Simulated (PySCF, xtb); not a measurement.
C₄H₃NO, SMILES N#CC1=CCO1.

Harmonic wavenumbers (cm⁻¹) from GFN2-xTB in xtb at its own minimum, in rising order: 166, 172, 397, 541, 594, 616, 685, 927, 952, 1003, 1039, 1060, 1120, 1214, 1257, 1415, 1630, 2369, 2987, 2998, 3207.

Problem. What does PySCF 2.14.0 with PBE-D3(BJ)/def2-SVP give at its own minimum? (Estimate from the structure and the level; the computed values follow.)

Solution. 169, 181, 405, 553, 602, 641, 664, 906, 909, 934, 1020, 1062, 1116, 1190, 1272, 1392, 1611, 2277, 2997, 3065, 3231. Paired by order, the mean absolute difference is 25 cm⁻¹ and the zero-point energies are 37.7 and 37.4 kcal/mol.
